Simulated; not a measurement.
A CCSD(T) single point on CH8AlNOSi (`[NH2][Al]([OH])[CH2][SiH3]`).

```yaml
crystal:
  periodic: [false, false, false]
  atoms:
    - {symbol: N, position_ang: [1.828694, 0.308734, 1.034771]}
    - {symbol: Al, position_ang: [0.551898, -0.835347, 0.605381]}
    - {symbol: O, position_ang: [0.256740, -2.226633, 1.532553]}
    - {symbol: C, position_ang: [-0.566894, -0.516641, -0.948539]}
    - {symbol: Si, position_ang: [-1.324829, 1.181873, -1.008237]}
    - {symbol: H, position_ang: [2.466559, 0.232883, 1.809448]}
    - {symbol: H, position_ang: [2.003072, 1.161183, 0.527212]}
    - {symbol: H, position_ang: [0.729928, -2.461806, 2.327611]}
    - {symbol: H, position_ang: [-1.357408, -1.273696, -0.972151]}
    - {symbol: H, position_ang: [0.036949, -0.652212, -1.853878]}
    - {symbol: H, position_ang: [-2.141307, 1.438223, 0.211793]}
    - {symbol: H, position_ang: [-0.257398, 2.221337, -1.058794]}
    - {symbol: H, position_ang: [-2.205802, 1.387402, -2.192270]}
basis:
  gaussian: {orbitals: def2-SVP}
correlation: {method: ccsd_t}
```

```sh
$ dft run in.yaml --threads 4 --pin off --events-out ev --progress --plain
```

The program prints (abridged):

```
Functional definition: HF
1158 factors; integrals over basis functions are off by at most 1.2e-3 eV
mean field evaluation 1: about -19110.6511 eV, gradient 4.9e1 eV
mean field evaluation 2: about -19110.6571 eV, gradient 4.9e1 eV
mean field evaluation 4: about -19115.8953 eV, gradient 3.4e0 eV
mean field evaluation 8: about -19115.9404 eV, gradient 2.7e-4 eV
mean field -19115.94035265 eV, -702.4978507102 hartree, gradient 2.8e-6 eV, S^2 0.000000; 0 other end points of the search recorded, 0 dependent functions left out
13 core orbitals not correlated: weight in the atoms' cores, before any rotation towards them, 1.000 or more for the frozen orbitals, at most 0.000 for the correlated occupied ones
reference -19115.94035265 eV, -702.4978507102 hartree; 15, 15 occupied and 90, 90 virtual orbitals, 1158 factors
second order -18.18336046 eV of doubles, -0.00000000 eV of singles
cycle   1  -19.07652749 eV  change   -8.9e-1 eV  update   9.7e-2
cycle   2  -19.56269441 eV  change   -4.9e-1 eV  update   2.9e-2
cycle   3  -19.67463400 eV  change   -1.1e-1 eV  update   1.5e-2
cycle   4  -19.67131591 eV  change    3.3e-3 eV  update   3.8e-3
cycle   5  -19.66958765 eV  change    1.7e-3 eV  update   1.4e-3
cycle   6  -19.66956205 eV  change    2.6e-5 eV  update   4.5e-4
cycle   7  -19.66936464 eV  change    2.0e-4 eV  update   1.4e-4
cycle   8  -19.66934248 eV  change    2.2e-5 eV  update   4.8e-5
cycle   9  -19.66935043 eV  change   -7.9e-6 eV  update   1.7e-5
perturbative correction -0.48193056 eV, -0.0177106213 hartree
Total energy: -19136.09163364 eV, -703.2383966273 hartree
```

Run time 7 s (4 threads of a server CPU on a shared host); peak host memory 0.6 GiB.

MP2 recovers 90.2 % of the CCSD(T) correlation energy and the triples give 2.4 %; T1 = 0.0119.

Hardware for the timed runs behind this: 4 threads of Arm Neoverse V1. The machines were shared with other jobs. The program was a development build.
